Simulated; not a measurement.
F$_{2}$HSSi (`F[SiH](F)[S]`) radical. Charge 0, multiplicity 2.

Task: List the harmonic frequencies (cm⁻¹, unscaled) at PBE0-D4/def2-TZVP. (Estimate.)

Result: The calculation gave: 170, 257, 341, 506, 765, 810, 896, 960, 2278.

Task: Is this a minimum?

Result: Yes, all 9 modes are real.

Task: Give the ideal-gas thermochemistry at 298.15 K and 1 bar (rigid rotor, harmonic oscillator; point group Cs, symmetry number 1).

Result: Zero-point energy 41.8 kJ/mol; H(298) − E = 56.8 kJ/mol; entropy 308.9 J/(mol·K), of which translation 166.2, rotation 109.1, vibration 27.8, electronic 5.8; G(298) − E = -35.3 kJ/mol.

Task: Rotational constants (cm⁻¹)?

Result: 0.241, 0.1114, 0.08347.

Wall-clock times of runs on this molecule (5 atoms): PBE0-D4/def2-TZVP vibrational analysis, 55 s; PBE0-D4/def2-TZVP relaxation, 60 s. They ran on 2 threads (processor not recorded). The program was a development build.
